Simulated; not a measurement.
A set of 12 reactions (isomerisation), with CCSD(T)/CBS values in kJ/mol:

```
                             reaction      ΔE
     `B/C=C(\Cl)C=C` → `CC1=CB(Cl)C1`  -172.1
             `C=CC(=C)F` → `C=C1CC1F`   106.7
              `NC=C=CF` → `C=C=C(N)F`    -4.0
                 `C=CC=N` → `CN1C=C1`   258.2
          `N[SiH2]C=O` → `O[SiH]1CN1`   -55.8
                `CCNCC` → `CC(C)(C)N`   -49.9
                      `CBBC` → `BCCB`    32.3
`FC[SiH2][SnH3]` → `C[SiH2][SnH2][F]`  -175.8
                  `CCSCC` → `CSC(C)C`    -2.3
        `CN(C)[Si]F` → `FC1NC[SiH2]1`   263.9
            `CC[SiH2]O` → `CCO[SiH3]`    78.1
              `C=COC=O` → `O=C/C=C\O`   -29.5
```

Computed with an electronic-structure code on PBE0-D4/def2-TZVP structures; ΔE is electronic, products minus reactants. CBS: MP2 limit from def2 TZ/QZ plus the TZ coupled-cluster correction, frozen cores. Double bonds are as drawn, so ΔE can hold a change between cis and trans. Functionals use def2-TZVPP. def2 core potentials past Kr. For Sn outer-core shells are correlated without core-valence functions, which leaves a few kJ/mol of doubt a bond. Each species was taken in one conformer, which may not be the lowest. Close contacts that the SMILES don't draw, and that count in the energies: Si···N 2.29 Å in `FC1NC[SiH2]1`.

Question: Give the mean, mean absolute and largest difference (level minus CCSD(T)/CBS, kJ/mol) for: PBE0-D4, ωB97X-V, ωB97M-V, B2PLYP, PBE0, MP2/def2-TZVPP, SCS-MP2/def2-TZVPP, CCSD/def2-TZVPP, HF/def2-QZVPP, MP2/def2-QZVPP, SCS-MP2/def2-QZVPP, HF/CBS(def2), MP2/CBS(def2), CCSD/CBS(def2). (Best estimate.)

Answer: Computed: 
```
             level  mean  mean absolute  largest
           PBE0-D4  -4.6            8.5    -22.6
           ωB97X-V  -3.7            8.3    -22.9
           ωB97M-V  -1.4            3.6    -11.2
            B2PLYP   3.7            5.3     10.6
              PBE0  -4.3            9.4    -23.5
    MP2/def2-TZVPP  -4.3            5.2    -15.9
SCS-MP2/def2-TZVPP   0.3            2.4     -4.7
   CCSD/def2-TZVPP   2.6            5.0     12.0
     HF/def2-QZVPP  12.3           15.9     47.2
    MP2/def2-QZVPP  -5.2            6.6    -15.7
SCS-MP2/def2-QZVPP  -0.6            2.0     -4.2
      HF/CBS(def2)  12.3           15.8     47.1
     MP2/CBS(def2)  -5.8            7.3    -15.1
    CCSD/CBS(def2)   1.1            2.5      9.2
```

The largest T1 diagnostic in the set is 0.018, for `O=C/C=C\O` (customary mark 0.02).

CCSD(T)/CBS is a level of theory with its own doubt, and the functionals carry their triple-zeta basis error, so these figures describe this set and don't rank the functionals.

Wall times of runs on species here (9 to 16 atoms): PBE0-D4/def2-TZVPP single point (24 runs), 1.1 to 6.5 s each; wB97X-V/def2-TZVPP single point (24 runs), 2.8 to 13 s each; wB97M-V/def2-TZVPP single point (24 runs), 3.8 to 19 s each; MP2/def2-QZVPP single point (24 runs), 6.5 to 47 s each; CCSD(T)/def2-TZVPP single point (24 runs), 39 s to 18 min each; PBE0-D4/def2-TZVP vibrational analysis (21 runs), 65 s to 5.1 min each. They ran on 2 to 4 threads of various AMD EPYC, Arm Neoverse and Intel Xeon processors (where recorded). Some hosts were shared with other jobs. The program was a development build.
